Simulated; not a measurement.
Program: an electronic-structure code.

Input file:

```yaml
crystal:
  periodic: [false, false, false]
  atoms:
    - { symbol: Si, position_ang: [-0.2525, -0.1399, -1.3295] }
    - { symbol: H, position_ang: [0.398, -1.161, 0.1048] }
    - { symbol: H, position_ang: [-1.0641, 0.6885, -2.2903] }
    - { symbol: H, position_ang: [-0.7219, -1.4528, -1.8059] }
    - { symbol: Si, position_ang: [1.7042, 1.0642, -1.1647] }
    - { symbol: H, position_ang: [-1.1931, -0.0208, 1.2543] }
    - { symbol: O, position_ang: [-1.5493, 0.5042, 0.1432] }
    - { symbol: H, position_ang: [0.1532, -1.2023, 1.0568] }
    - { symbol: "N", position_ang: [-0.5372, -0.7863, 2.1328] }
    - { symbol: H, position_ang: [2.0745, 1.4473, 0.2037] }
    - { symbol: H, position_ang: [2.8175, 0.2634, -1.691] }
    - { symbol: H, position_ang: [1.7067, 2.3017, -1.9564] }
    - { symbol: H, position_ang: [-2.4273, 0.1886, -0.0611] }
    - { symbol: H, position_ang: [0.0093, -0.2434, 2.7831] }
    - { symbol: H, position_ang: [-1.1179, -1.4516, 2.6203] }
magnetization:
  spin_polarized: true
basis:
  gaussian: { orbitals: STO-3G }
hamiltonian:
  xc: pbe0
md:
  timestep: 0.5
  n_steps: 25
  ensemble: npt_langevin
  temperature: 600.0
  initial_velocities: maxwell_boltzmann
  seed: 740898
  pressure: 1.0
```

Command:

```bash
$ dft run input.yaml --threads 1 --pin off --max-ram 2048MiB --backend cpu --events-out ev --progress --plain --runs-dir out
```

Task: What does the program answer?

Result: The program refused the input.

```
Error: invalid value for `basis.gaussian`: such a run doesn't read md.pressure; remove what it names
```

The PBE0/STO-3G dynamics run behind this (15 atoms in its input) lasted 0.04 s of wall time on one thread of Arm Neoverse N1. The host was shared, so the time is rough. The program was a development build.
